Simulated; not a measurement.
`[OH][GeH]([F])[CH2]Cl` → `FCCl` + `[OH][GeH]`  (germylene formation by 1,1-elimination)

Computed with an electronic-structure code on PBE0-D4/def2-TZVP structures; ΔE is electronic, products minus reactants. CCSD(T)/CBS is the MP2 limit (def2-TZVPP, def2-QZVPP) plus CCSD(T) − MP2 in def2-TZVPP, frozen cores. This one scheme is used for every species. DFT in def2-TZVPP. For Ge outer-core shells are correlated without core-valence functions, which leaves a few kJ/mol of doubt a bond. Scalar relativity is left out up to krypton. One conformer a species, not always the lowest.

CCSD(T)/CBS gives +59.2 kcal/mol.

Q: Another level gave +57.6 kcal/mol. Which?
A. PBE-D4/def2-TZVPP
B. SCS-MP2/def2-TZVPP
C. PBE0-D4/def2-TZVPP
D. HF/def2-TZVPP

A: C. PBE0-D4 57.6, HF/def2-TZVPP 55.7, PBE-D4 52.8, SCS-MP2/def2-TZVPP 61.8 kcal/mol.

Largest T1 diagnostic among the species: 0.016.

From PBE to PBE0 (25 % exact exchange), in def2-TZVPP and without D4, ΔE moves by +5.0 kcal/mol. The D4 term adds +3.4 kcal/mol with B3LYP and +1.9 kcal/mol with PBE0; it sums over pairs of atoms, weighted by their polarisabilities, and B3LYP, whose exchange is more repulsive, gets the larger term.

B3LYP here is the variant with VWN-RPA as its local correlation; programs differ in this.

CCSD(T)/CBS has its own doubt, a few kJ/mol and more with outer-core shells, so smaller differences from it don't rank the levels.

Wall times of runs on species here (4 to 9 atoms): PBE-D4/def2-TZVPP single point (3 runs), 0.7 to 2.2 s each on 2 to 4 threads; CCSD(T)/def2-TZVPP single point (3 runs), 2.4 s to 3.4 min each on 2 to 4 threads; PBE0-D4/def2-TZVP vibrational analysis (2 runs), 9.5 to 14 s each on 2 to 4 threads; MP2/def2-QZVPP single point, 20 s on 4 threads. They ran on AMD EPYC 7R13 or Arm Neoverse V2. The hosts were shared with other jobs. The program was a development build.
